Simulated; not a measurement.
Job for the program: R-B3LYP-D3(BJ)/def2-TZVP on H2 (SMILES [H][H]).

Input:
```yaml
crystal:
  periodic: [false, false, false]
  atoms:
    - {symbol: H, position_ang: [0.00000000, 0.00000000, 0.36860000]}
    - {symbol: H, position_ang: [0.00000000, 0.00000000, -0.36860000]}
basis:
  gaussian:
    orbitals: def2-TZVP
hamiltonian:
  xc: b3lyp
  dispersion: d3bj
relax: {f_tol: 0.004, max_steps: 120}
scf: {lower_state_search: off}
```

The log:

```
WARN dft: RAYON_NUM_THREADS=4 ignored (pool sized by the plan → 4); use --threads N
Functional definition: B3LYP
these checks for a lower state are left out or cut short: stability, starts, cluster_reference, orbital_swaps, neighbouring_geometries, increment
integrals: 0.00 GiB planned
88 factors; their error is unknown
mean field: 0.04 GiB planned
mean field evaluation 1: about -31.9381 eV, gradient 6.9e0 eV
mean field evaluation 2: about -32.0939 eV, gradient 1.5e0 eV
mean field evaluation 4: about -32.0989 eV, gradient 6.4e-2 eV
mean field evaluation 8: about -32.0989 eV, gradient 8.5e-8 eV
mean field -32.09894092 eV, -1.1796143214 hartree, gradient 9.5e-8 eV, S^2 0.000000; 0 other end points of the search recorded, 0 dependent functions left out
the calculation of the forces begins
reference -32.09908208 eV, -1.1796195088 hartree; 1, 1 occupied and 11, 11 virtual orbitals, 88 factors
relax step   1: F+E_penalty+E_count = -32.10276011 eV  Δ(F+E_penalty+E_count) = +0.000e0 eV  max|allowed force component| = 2.504e-1 eV/Å  Δτ_max = 0.0000 Å  (9 SCF iters, accepted)
these checks for a lower state are left out or cut short: stability, starts, cluster_reference, orbital_swaps, neighbouring_geometries, increment
integrals: 0.00 GiB planned
88 factors; their error is unknown
mean field: 0.04 GiB planned
mean field evaluation 16: about -32.0998 eV, gradient 1.4e-4 eV
mean field -32.09976895 eV, -1.1796447509 hartree, gradient 9.8e-9 eV, S^2 0.000000; 0 other end points of the search recorded, 0 dependent functions left out
the calculation of the forces begins
reference -32.09991042 eV, -1.1796499498 hartree; 1, 1 occupied and 11, 11 virtual orbitals, 88 factors
relax step   2: F+E_penalty+E_count = -32.10359979 eV  Δ(F+E_penalty+E_count) = -8.397e-4 eV  max|allowed force component| = 1.216e-2 eV/Å  Δτ_max = 0.0032 Å  (11 SCF iters, accepted)
these checks for a lower state are left out or cut short: stability, starts, cluster_reference, orbital_swaps, neighbouring_geometries, increment
integrals: 0.00 GiB planned
88 factors; their error is unknown
mean field: 0.04 GiB planned
mean field -32.09977032 eV, -1.1796448013 hartree, gradient 7.5e-7 eV, S^2 0.000000; 0 other end points of the search recorded, 0 dependent functions left out
the calculation of the forces begins
reference -32.09991181 eV, -1.1796500007 hartree; 1, 1 occupied and 11, 11 virtual orbitals, 88 factors
relax step   3: F+E_penalty+E_count = -32.10360183 eV  Δ(F+E_penalty+E_count) = -2.042e-6 eV  max|allowed force component| = 5.920e-5 eV/Å  Δτ_max = 0.0002 Å  (5 SCF iters, accepted)
Total energy: -32.10374331 eV, -1.1797908061 hartree
Atom 0 at     0.000000     0.000000     0.371986 Å, force     0.000000     0.000000     0.000059 eV/Å
Atom 1 at    -0.000000    -0.000000    -0.371986 Å, force     0.000000     0.000000    -0.000059 eV/Å
Dipole moment:    -0.000000    -0.000000    -0.000000 e Å
Checks for a lower state left out: stability, starts, cluster_reference, orbital_swaps, neighbouring_geometries, increment
```

The calculation finished and met its thresholds.

Cost: roughly 0.4 core-seconds.
